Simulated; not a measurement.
Values are calculated unless marked as measured or tabulated.
The niobium ion Nb11+, 30 electrons, occupied as [Ne] 3s2 3p5 3d10 4s2 4p1 (not the ground configuration). Level of theory: Dirac Kohn-Sham, exchange-only LDA, spin-unpolarised, spherical densities, point nucleus; open shells fill j = l - 1/2 first (a radial shooting solver on a logarithmic mesh with Libxc functionals).

Radial electron density D(r) = 4 pi r^2 rho(r):

```
   r/bohr * D(r) (the largest magnitude, 63, reaches the edge; | marks zero)
 0.001572 | *
 0.002031 | *
 0.002603 |   *
 0.003362 |     *
 0.004309 |       *
 0.005566 |           *
 0.007132 |                *
  0.00914 |                      *
  0.01181 |                              *
  0.01513 |                                     *
  0.01954 |                                          *
  0.02504 |                                            *
  0.03235 |                                           *
  0.04146 |                                       *
  0.05312 |                                     *
  0.06862 |                                         *
  0.08794 |                                                 *
   0.1136 |                                                      *
   0.1456 |                                                *
    0.188 |                                     *
    0.241 |                                 *
   0.3088 |                                     *
   0.3989 |                                     *
   0.5111 |                        *
   0.6603 |           *
   0.8461 |     *
    1.093 |   *
    1.401 |*
    1.795 *
    2.318 *
    2.971 *
```

D(r) has 3 maxima, at r = 0.0252, 0.114, 0.348 bohr, and minima at 0.0519, 0.232 bohr, inside which lie 2.07, 11.22 electrons.

The calculation behind this took 0.09 s on one thread of Arm Neoverse V2. The host was shared with other jobs.
